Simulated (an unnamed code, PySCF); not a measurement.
Input for the unnamed code:
Unnamed-code input:
```yaml
crystal:
  periodic: [false, false, false]
  atoms:
    - {symbol: Al, position_ang: [1.71715213, 0.00333849, -0.11548338]}
    - {symbol: Al, position_ang: [-1.68837501, -0.00361759, 0.12500865]}
    - {symbol: Br, position_ang: [-0.02291585, 1.78139618, -0.45752693]}
    - {symbol: Cl, position_ang: [2.08897660, 0.00004350, 1.87081272]}
    - {symbol: Cl, position_ang: [2.81622403, 0.01114722, -1.80459514]}
    - {symbol: Br, position_ang: [-0.01360795, -1.78373263, -0.45021681]}
    - {symbol: Cl, position_ang: [-1.77749826, 0.00983099, 2.14378603]}
    - {symbol: Cl, position_ang: [-3.01360150, -0.01850979, -1.39326023]}
basis:
  gaussian:
    orbitals: STO-3G
hamiltonian:
  xc: b3lyp
accuracy: high
```

Write the same job for PySCF.

This is not unique; one that fits is 
```python
from pyscf import gto, scf, dft

mol = gto.M(
    atom='''
Al    1.71715213    0.00333849   -0.11548338
Al   -1.68837501   -0.00361759    0.12500865
Br   -0.02291585    1.78139618   -0.45752693
Cl    2.08897660    0.00004350    1.87081272
Cl    2.81622403    0.01114722   -1.80459514
Br   -0.01360795   -1.78373263   -0.45021681
Cl   -1.77749826    0.00983099    2.14378603
Cl   -3.01360150   -0.01850979   -1.39326023
''',
    basis='sto-3g',
    verbose=4,
)

mf = dft.RKS(mol)
mf.xc = 'b3lyp'
mf.grids.atom_grid = (99, 590)
mf.grids.prune = None
mf.kernel()
```

Both were run: the unnamed code gave -7392.255427 Eh and PySCF -7392.255425 Eh, 0.001 mEh apart.
